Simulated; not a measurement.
Problem. All-electron atom: Hs3+ in [Rn] 5f14 6d4 7s1 (the NIST ground configuration). All-electron calculation, scalar-relativistic Kohn-Sham, PBE, spin-polarised, spherical densities, finite nucleus; open shells are filled with parallel spins first (spin-orbit coupling, left out, can overturn this in heavy ions); Fermi nuclear charge, rms radius 5.97 fm (estimated from 0.836 A^(1/3) + 0.57 fm). Program: a radial shooting solver on a logarithmic mesh with Libxc functionals. Some entries of the table are withheld. Estimate them.

| orbital | occ. | eigenvalue (Ry) | <r^2> (bohr^2) |
|---|---|---|---|
| 1s up | 1 | -12800.29 | 0.0001598 |
| 1s down | 1 | -12800.29 | 0.0001598 |
| 2s up | 1 | -2561.353 | 0.002334 |
| 2s down | 1 | -2561.343 | 0.002334 |
| 2p up | 3 | -1974.177 | 0.002340 |
| 2p down | 3 | -1974.168 | 0.002340 |
| 3s up | 1 | -680.7209 | 0.01511 |
| 3s down | 1 | -680.7171 | 0.01511 |
| 3p up | 3 | -523.1319 | 0.01764 |
| 3p down | 3 | -523.1281 | 0.01764 |
| 3d up | 5 | -419.7561 | 0.01498 |
| 3d down | 5 | -419.7491 | 0.01498 |
| 4s up | 1 | -191.6338 | 0.06771 |
| 4s down | 1 | -191.6253 | 0.06771 |
| 4p up | 3 | -140.5505 | 0.08396 |
| 4p down | 3 | -140.5427 | 0.08395 |
| 4d up | 5 | -101.1691 | 0.09054 |
| 4d down | 5 | -101.1598 | 0.09054 |
| 4f up | 7 | -63.48396 | 0.08286 |
| 4f down | 7 | -63.47513 | 0.08286 |
| 5s up | 1 | -49.23383 | 0.2657 |
| 5s down | 1 | -49.21381 | 0.2657 |
| 5p up | 3 | -32.44349 | 0.3520 |
| 5p down | 3 | -32.42599 | 0.3520 |
| 5d up | 5 | -18.39046 | 0.4597 |
| 5d down | 5 | -18.37254 | 0.4591 |
| 6s up | 1 | -10.05966 | 1.173 |
| 6s down | 1 | -9.96994 | 1.157 |
| 6p up | 3 | (1) | 1.847 |
| 6p down | 3 | (2) | 1.806 |
| 5f up | 7 | (3) | 0.7555 |
| 5f down | 7 | (4) | 0.7419 |
| 6d up | 4 | -2.59973 | (5) |
| 7s up | 1 | -2.54456 | 6.138 |
| 6d down | 0 | -2.34531 | (6) |
| 7s down | 0 | -2.29516 | 6.280 |

Solution. 
(1) 6p up eigenvalue (Ry): -5.83743
(2) 6p down eigenvalue (Ry): -5.66269
(3) 5f up eigenvalue (Ry): -5.51264
(4) 5f down eigenvalue (Ry): -5.46945
(5) 6d up <r^2> (bohr^2): 3.679
(6) 6d down <r^2> (bohr^2): 3.674

The calculation behind this took 0.47 s on one thread (processor not recorded).
